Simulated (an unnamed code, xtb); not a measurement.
One start relaxed at several levels (xtb for GFN2-xTB, else the unnamed code in def2-TZVP; the unnamed code runs restricted): C2H4F2Si2 (intended: SMILES F[SiH2]C1=C[Si@@H]1F), every atom displaced at random, sigma 0.45 A.

```xyz
10

F     -1.3117     1.3283    -3.5570
Si     0.0095     1.1138    -1.2653
C      0.0028    -0.6977     0.3136
C     -0.9993    -0.0037     2.0898
Si     1.0743    -1.0523     0.8261
F      1.6567    -0.8705     1.7908
H      1.0141     0.5994    -2.1738
H      0.0088     2.0764    -0.5528
H     -1.8762    -0.2707     2.2725
H      0.4210    -2.2231     0.2561
```
Charge 0, spin multiplicity 1.

Bonds are judged by distance (1.2 times the sum of covalent radii, 1.32 for bridging hydrogen, 1.5 where pieces are held stiffly; atoms across a flat four-ring of two O, N, S or halogen bridges, and doubly bridged s-block atoms, are not joined).

```csv
level,first stationary point,lowering from it (kcal/mol),final structure,point group,C–C bonds (Å),C–Si bonds (Å),F–Si bonds (Å),lowest mode (cm⁻¹),"rough cost (core-s, shared machine)"
GFN2-xTB,minimum,0.0,same bonds,C1,1.355,1.843 to 1.870,1.614 to 1.615,27,-
PBE,minimum,0.0,same bonds,C1,1.364,1.786 to 1.844,1.613 to 1.621,56,400
PBE0,minimum,0.0,same bonds,C1,1.355,[?],[?],56,700
```

**Question.** Estimate the withheld PBE0 entries.

**Answer.** 
- PBE0, C–Si bonds (Å): 1.771 to 1.836
- PBE0, F–Si bonds (Å): 1.593 to 1.601

GFN2-xTB: Another start of this set ends 31.0 kcal/mol lower at this level (F[SiH2]C#C[SiH2]F; C2).
PBE: Another start of this set ends 4.62 kcal/mol lower at this level (F[SiH2]C#C[SiH2]F; C2h).
PBE0: Another start of this set ends 4.07 kcal/mol lower at this level (F[SiH2]C#C[SiH2]F; C2).
